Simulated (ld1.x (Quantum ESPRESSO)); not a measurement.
## Building the TM potential for radium (Ra) (PBE, fully relativistic).

The input file (ld1.x (Quantum ESPRESSO) 7.5):

```
&input
   title='Ra', zed=88., rel=2, dft='PBE', iswitch=3,
   config='[Rn] 6d0 7s2 7p0', rel_dist='average',
   nld=5, rlderiv=4.55, eminld=-5.0, emaxld=5.0, deld=0.02
 /
 &inputp
   pseudotype=2, tm=.true., lloc=1,
   nlcc=.true.,
   file_pseudopw='Ra.UPF', file_wfcaegen='ae.wfc', file_wfcncgen='nc.wfc', file_beta='beta', file_chi='chi'
 /
3
6S  1  0   2.00   0.00  2.20  2.20  0.0
6D  3  2   0.00   0.00  4.20  4.20  0.0
6P  2  1   6.00   0.00  0.75  0.75  0.0
 &test
   configts(1)='6s2 6p6 6d0 7s2 7p0'
 /
```

Command:

```bash
ld1.x < Ra.in > Ra.out
```

Output (shortened: banner, matrices, multipoles, cross overlaps and the repeated all-electron block are left out):

```
[... start of the log left out ...]

     Wfc 6D LC norm =  0.99996495 SC norm =  0.00003503 missing  0.00000002

     Wfc 6D LC norm =  0.99996957 SC norm =  0.00002852 missing  0.00000191

      Wfc   6S  rcut= 2.220  Using Troullier-Martins method

      Wfc   6D  rcut= 4.148  Using Troullier-Martins method

      Wfc   6D  rcut= 4.148  Using Troullier-Martins method

       Warning: n=2, l=1 expected 0 nodes, found 1
       Setting wfc to zero for this iteration
       (This warning will only be printed once per wavefunction)

       Warning: n=2, l=0 expected 1 nodes, found 2
       Setting wfc to zero for this iteration
       (This warning will only be printed once per wavefunction)

     ------------------- End of pseudopotential generation -------------------

 classical turning point too close to mesh           7           0          -1
 classical turning point too close to mesh           7           1           1
 classical turning point too close to mesh           7           1          -2
     Computing logarithmic derivative in   4.55594

       Warning: n=1, l=0 expected 0 nodes, found 1
       Setting wfc to zero for this iteration
       (This warning will only be printed once per wavefunction)

 %%%%%%%%%%%%%%%%%%%%%%%%%%%%%%%%%%%%%%%%%%%%%%%%%%%%%%%%%%%%%%%%%%%%%%%%%%%%%%
     Error in routine run_pseudo (1):
     Errors in PS-KS equation
 %%%%%%%%%%%%%%%%%%%%%%%%%%%%%%%%%%%%%%%%%%%%%%%%%%%%%%%%%%%%%%%%%%%%%%%%%%%%%%

     stopping ...
```

The run stopped because the pseudo-atom solver did not find the valence states with the expected number of nodes, which is the usual sign of a ghost state.

The run took about 0.82 s on one core of a shared server CPU.
